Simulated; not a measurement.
# Molecular dynamics of BBrFH3

Input file:

```yaml
crystal:
  periodic: [false, false, false]
  atoms:
    - { symbol: B, position_ang: [0.010316, -0.184741, 0.03098] }
    - { symbol: F, position_ang: [0.006032, 0.149715, 1.533895] }
    - { symbol: H, position_ang: [1.064457, 0.086235, -0.465189] }
    - { symbol: H, position_ang: [-1.062514, 0.017194, -0.457343] }
    - { symbol: Br, position_ang: [0.081879, -2.330669, 0.598437] }
    - { symbol: H, position_ang: [0.04453, -1.020934, 1.68152] }
basis:
  gaussian: { orbitals: def2-SVP }
hamiltonian:
  xc: b3lyp
  dispersion: d4
md:
  timestep: 0.5
  n_steps: 200
  ensemble: nve
  temperature: 100.0
  initial_velocities: maxwell_boltzmann
  seed: 6012
```

Command:

```bash
$ dft run input.yaml --threads 1 --pin off --max-ram 2048MiB --backend cpu --events-out ev --progress --plain --runs-dir out
```

It starts at the highest image of a converged band, a first-order saddle point between two minima.

Output, in part (step lines, the closing report, with atoms numbered from 0):

```
md step     0: t =     0.00 fs  T =   100.0 K  F+E_penalty+E_count = -73478.27504406 eV  E_kin = 0.051704 eV  conserved = -73478.22334006 eV  (24 SCF iters)
md step     1: t =     0.50 fs  T =    98.4 K  F+E_penalty+E_count = -73478.27421653 eV  E_kin = 0.050882 eV  conserved = -73478.22333463 eV  (23 SCF iters)
md step     2: t =     1.00 fs  T =    93.9 K  F+E_penalty+E_count = -73478.27186837 eV  E_kin = 0.048551 eV  conserved = -73478.22331771 eV  (23 SCF iters)
md step     3: t =     1.50 fs  T =    87.0 K  F+E_penalty+E_count = -73478.26827029 eV  E_kin = 0.044977 eV  conserved = -73478.22329289 eV  (23 SCF iters)
md step     4: t =     2.00 fs  T =    78.4 K  F+E_penalty+E_count = -73478.26382062 eV  E_kin = 0.040556 eV  conserved = -73478.22326426 eV  (23 SCF iters)
md step     5: t =     2.50 fs  T =    69.1 K  F+E_penalty+E_count = -73478.25897581 eV  E_kin = 0.035739 eV  conserved = -73478.22323659 eV  (23 SCF iters)
md step     6: t =     3.00 fs  T =    59.9 K  F+E_penalty+E_count = -73478.25417668 eV  E_kin = 0.030963 eV  conserved = -73478.22321379 eV  (23 SCF iters)
md step     7: t =     3.50 fs  T =    51.4 K  F+E_penalty+E_count = -73478.24978658 eV  E_kin = 0.026588 eV  conserved = -73478.22319847 eV  (23 SCF iters)
[... lines left out ...]
Total energy: -73478.40227971 eV, -2700.2814783294 hartree
Atom 0 at     0.013325    -0.734592    -0.333950 Å, force     0.624318     1.055951    -0.527991 eV/Å
Atom 1 at    -0.001383     0.660724     2.023416 Å, force     0.058939     0.824423    -0.394275 eV/Å
Atom 2 at     1.072372    -0.244640    -0.613650 Å, force    -0.080514     0.056906    -0.014177 eV/Å
Atom 3 at    -1.022172    -0.276172    -0.666506 Å, force    -0.444719     0.099745    -0.044687 eV/Å
Atom 4 at     0.084190    -2.380148     0.528261 Å, force    -0.090323    -1.111072     0.658942 eV/Å
Atom 5 at    -0.079394    -0.209048     2.289264 Å, force    -0.067701    -0.925953     0.322189 eV/Å
Dipole moment:    -0.038240    -0.237975     0.091312 e Å
```

The steps, from the saved trajectory:

```
time (fs)  T (K)  potential energy less start (eV)  conserved less start (meV/atom)
        0    100                             0.000                             0.00
        3     60                             0.021                             0.02
        6     29                             0.037                             0.02
        9     33                             0.035                             0.02
       12     64                             0.019                             0.01
       15     54                             0.024                             0.02
       18     77                             0.012                             0.02
       21    133                            -0.017                             0.02
       24    199                            -0.051                             0.01
       27    244                            -0.075                             0.00
       30    250                            -0.077                             0.03
       33    282                            -0.094                             0.02
       36    353                            -0.131                             0.01
       39    438                            -0.175                             0.03
       42    527                            -0.221                            -0.02
       45    530                            -0.223                             0.01
       48    480                            -0.196                             0.02
       51    409                            -0.160                             0.00
       54    349                            -0.129                             0.03
       57    358                            -0.133                             0.03
       60    440                            -0.176                            -0.01
       63    507                            -0.210                             0.01
       66    539                            -0.227                             0.02
       69    526                            -0.220                             0.00
       72    462                            -0.187                            -0.01
       75    367                            -0.138                             0.04
       78    321                            -0.114                             0.02
       81    318                            -0.113                            -0.01
       84    337                            -0.122                             0.01
       87    359                            -0.134                             0.04
       90    420                            -0.165                            -0.01
       93    450                            -0.181                            -0.02
       96    439                            -0.175                             0.01
       99    377                            -0.143                             0.02
```

All steps were run. The conserved energy stayed within 0.043 meV per atom of its start (net change 0.031 meV per atom), so the integration is sound. The kinetic energy rose, since the run started high on the potential surface and went downhill. It ends in pieces (BBrH2 + FH), so much of that is their flight and rotation, not heat. A run of 0.1 ps of so small a system gives no equilibrium averages. The orbitals stay closed-shell, which can raise the energy where a bond breaks towards radicals; this wasn't checked here.

Between its relaxed ends the band would form B1–Br5, F2–H6 and break B1–F2, Br5–H6. These pairs go: B1–Br5 2.22 → 1.86 Å, F2–H6 1.18 → 0.91 Å, B1–F2 1.54 → 2.74 Å, Br5–H6 1.70 → 2.80 Å. In the last frame they stand as after the step (other bonds may differ from the relaxed reactants and products). It ends as BBrH2 + FH. Pairs count as bonded within 1.25 times the sum of covalent radii (0.12 Å more for H–H).

Last frame:

```xyz
6
Properties=species:S:1:pos:R:3
B 0.013 -0.735 -0.334
F -0.001 0.661 2.023
H 1.072 -0.245 -0.614
H -1.022 -0.276 -0.666
Br 0.084 -2.380 0.528
H -0.079 -0.209 2.289
```

Time of the run: 3 min on 1 thread of AMD EPYC 9R45 96-Core Processor (Zen 5) (shared host), peak memory 0.19 GiB.
